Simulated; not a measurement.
A set of 12 reactions (ligand exchange), with CCSD(T)/CBS values in kJ/mol:

```
                                                                                          reaction      ΔE
                      `FB([SiH3])C[SiH3]` + `[NH2][Mg][OH]` → `[NH2][Mg][O][SiH3]` + `CB(F)[SiH3]`  -114.4
                         `[SiH3]C[SiH](Cl)Cl` + `C=C[SiH2]N` → `C=C[SiH2]N[SiH3]` + `C[SiH](Cl)Cl`   -54.5
`[NH2][GaH][SiH2][SiH3]` + `[NH2][In]([OH])[SH]` → `[NH2][In]([SH])[O][SiH3]` + `[NH2][GaH][SiH3]`   -97.2
                      `O[SiH](O)S[SiH](O)Cl` + `[OH][GeH3]` → `O[SiH](Cl)[O][GeH3]` + `O[SiH](O)S`   -60.9
                                     `O[SiH](O)[Si](F)(F)F` + CH₃SH → `CS[Si](F)(F)F` + `O[SiH2]O`   -83.8
                                                 `C/C=[CH]/[AlH2]` + CH₃SH → `C[S][AlH2]` + `C=CC`  -103.9
              `[F][Sc]([Cl])[O][SiH3]` + `OC1[SiH2]S1` → `[SiH3]OC1[SiH2]S1` + `[OH][Sc]([F])[Cl]`    30.4
                            `N#[C][Ge]([Cl])([Cl])[Cl]` + H₂S → `[SH][Ge]([Cl])([Cl])[Cl]` + `C#N`   -49.9
                                                 `C[SiH2]C=C(F)F` + `BS` → `BS[SiH2]C` + `C=C(F)F`   -44.0
                                                   `C[Se][GeH3]` + `[AsH3]` → `C[Se][AsH2]` + GeH₄    21.9
                                                  `F[SiH2][AlH2]` + CH₃OH → `CO[SiH2][AlH2]` + H–F    35.3
                                       `C=[C](Br)[AlH][CH3]` + `NBO` → `[CH3][AlH][O]BN` + `C=CBr`  -123.8
```

Calculated with an electronic-structure code (gas phase, PBE0-D4/def2-TZVP geometries, no zero-point term in ΔE). CCSD(T)/CBS is the MP2 limit (def2-TZVPP, def2-QZVPP) plus CCSD(T) − MP2 in def2-TZVPP, frozen cores. This one scheme is used for every species. Functionals use def2-TZVPP. B3LYP here is the variant with VWN-RPA as its local correlation; programs differ in this. def2 core potentials past Kr. For As, Br, Ga, Ge, In, Mg, Sc, Se outer-core shells are correlated without core-valence functions, which leaves a few kJ/mol of doubt a bond. Scalar relativity is left out up to krypton. One conformer a species, not always the lowest.

Problem. Give the mean, mean absolute and largest difference (level minus CCSD(T)/CBS, kJ/mol) for: PBE-D4, PBE0-D4, B3LYP-D4, PBE, r2SCAN, PBE0, SCS-MP2/def2-TZVPP, CCSD/def2-TZVPP, HF/def2-QZVPP, MP2/def2-QZVPP, SCS-MP2/def2-QZVPP, HF/CBS(def2), MP2/CBS(def2), CCSD/CBS(def2). (Best estimate.)

Solution. The program gave:
```
             level  mean  mean absolute  largest
            PBE-D4   6.9            9.3     29.1
           PBE0-D4   4.3            5.9     19.4
          B3LYP-D4   0.3            3.1      7.7
               PBE   6.6            8.0     28.5
            r2SCAN   1.2            2.7      8.5
              PBE0   4.0            4.7     18.8
SCS-MP2/def2-TZVPP  -1.9            4.4    -11.7
   CCSD/def2-TZVPP  -0.3            3.8    -10.0
     HF/def2-QZVPP  -7.4           13.2    -30.8
    MP2/def2-QZVPP  -1.7            2.3     -8.7
SCS-MP2/def2-QZVPP  -2.4            3.7    -11.9
      HF/CBS(def2)  -7.4           13.3    -31.1
     MP2/CBS(def2)  -1.8            2.9     -9.1
    CCSD/CBS(def2)  -1.0            2.1     -5.4
```

The largest T1 diagnostic in the set is 0.016, for `[OH][Sc]([F])[Cl]` (customary mark 0.02).

CCSD(T)/CBS is a level of theory with its own doubt, and the functionals carry their triple-zeta basis error, so these figures describe this set and don't rank the functionals.

Wall-clock times of runs on species here (2 to 14 atoms): PBE-D4/def2-TZVPP single point (47 runs), 0.2 to 14 s each on 2 to 4 threads, plus one NVIDIA H100 GPU for 2 of the runs; PBE0-D4/def2-TZVPP single point (47 runs), 0.15 to 15 s each on 2 to 4 threads, plus one NVIDIA H100 GPU for 2 of the runs; CCSD(T)/def2-QZVPP single point (10 runs), 0.75 s to 2.5 min each on 2 to 4 threads, plus one NVIDIA H100 GPU for one of the runs; MP2/def2-QZVPP single point (37 runs), 2.5 to 56 s each on 2 to 4 threads, plus one NVIDIA H100 GPU for 4 of the runs; CCSD(T)/def2-TZVPP single point (47 runs), 0.25 s to 11 min each on 2 to 4 threads, plus one NVIDIA H100 GPU for 5 of the runs; PBE0-D4/def2-TZVP vibrational analysis (38 runs), 1.2 s to 5.3 min each on 2 to 4 threads, plus one NVIDIA H100 GPU for one of the runs. They ran on various AMD EPYC, Arm Neoverse and Intel Xeon processors (where recorded). Some hosts and some GPUs were shared with other jobs. The program was a development build.
